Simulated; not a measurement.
Ir V, configuration [Xe] 4f14 5d5 (the NIST ground configuration). Calculated with a radial shooting solver on a logarithmic mesh with Libxc functionals: scalar-relativistic Kohn-Sham, XLYP, spin-polarised, spherical densities, finite nucleus; open shells are filled with parallel spins first (spin-orbit coupling, left out, can overturn this in heavy ions); Fermi nuclear charge, rms radius 5.4032 fm.

Local quantities along the radius. ELF = 1/(1 + alpha^2) is the electron localisation function; alpha = (tau - tau_W)/tau_unif compares the Pauli kinetic energy density with that of the uniform gas (summed over spins). tau is taken from the large components.

r (bohr)	ELF	alpha
0.0007551	1.000	0.02199
0.001015	0.999	0.02310
0.001365	0.999	0.02499
0.001835	0.999	0.02804
0.002467	0.999	0.03296
0.003317	0.998	0.04110
0.004424	0.997	0.05471
0.005948	0.994	0.08055
0.007997	0.983	0.1332
0.01075	0.940	0.2517
0.01446	0.780	0.5317
0.01928	0.471	1.059
0.02592	0.333	1.416
0.03485	0.504	0.9929
0.04686	0.721	0.6217
0.063	0.684	0.6790
0.0847	0.396	1.234
0.113	0.428	1.155
0.1519	0.703	0.6493
0.2042	0.567	0.8742
0.2745	0.280	1.605
0.3691	0.642	0.7462
0.4963	0.674	0.6953
0.6619	0.384	1.266
0.8899	0.435	1.140
1.196	0.671	0.6995
1.609	0.559	0.8887
2.163	0.256	1.706
2.908	0.043	4.739
3.878	0.002	22.87
5.214	0.000	284.1

On this mesh the ELF has minima near r = 0.026, 0.098, 0.27, 0.77 bohr, which separate the shells, and maxima near 0.054 (0.74), 0.18 (0.70), 0.43 (0.71), 1.2 (0.67).

Run time: the run behind this took 0.29 s (wall time) on one thread (processor not recorded).
